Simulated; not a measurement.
Breaking the Ga1–H2 bond in BrGaH2 (SMILES [GaH2][Br]) (multiplicity 1 held, fragments rigid). Energies count from the point at 1.557 Å.
Geometry at that point (charge 0, multiplicity 1):
```xyz
4

Ga    -0.627    -0.976     0.156
H     -0.071    -1.959     1.229
H     -1.896    -1.102    -0.738
Br     0.612     0.952    -0.153
```

Restricted levels (R-, RO-) in cc, def2 and unpolarised 6-31G sets keep to the state of the molecule at rest. Unrestricted levels (U-) break spin symmetry where that is lower. Curves can end on different states.

Correlated levels freeze the cores. Filled d and f shells under p-block atoms count as core.

The values were computed with an electronic-structure code (Gaussian basis) for Hartree–Fock, density functionals and correlated methods. Each number belongs to the level named beside it.

Task: One of these levels gives 158.93 kcal/mol for the energy at R = 4.984 Å. Name it.
A) R-CCSD(T)/cc-pVDZ
B) R-MP2/cc-pVDZ
C) R-HF/cc-pVDZ
D) U-SCS-MP2/cc-pVDZ

Result: C, R-HF/cc-pVDZ. The others give 107.74 (R-MP2/cc-pVDZ), 78.09 (U-SCS-MP2/cc-pVDZ), 71.96 (R-CCSD(T)/cc-pVDZ). This far along a bond-breaking curve restricted coupled cluster ends too high or turns over, so the R-CCSD(T) value, which here falls below that of U-CCSD(T), shows a failure of the method and is not the bond's true energy.

Doubts at one or more of the structures used: a restricted determinant that unrestricted orbitals would lower (R-HF/cc-pVDZ, R-MP2/cc-pVDZ, R-CCSD(T)/cc-pVDZ); a spin-contaminated determinant (U-SCS-MP2/cc-pVDZ); other coupled-cluster roots lie near (R-CCSD(T)/cc-pVDZ); T1 above 0.05 (R-CCSD(T)/cc-pVDZ).

The program is a first-principles code.
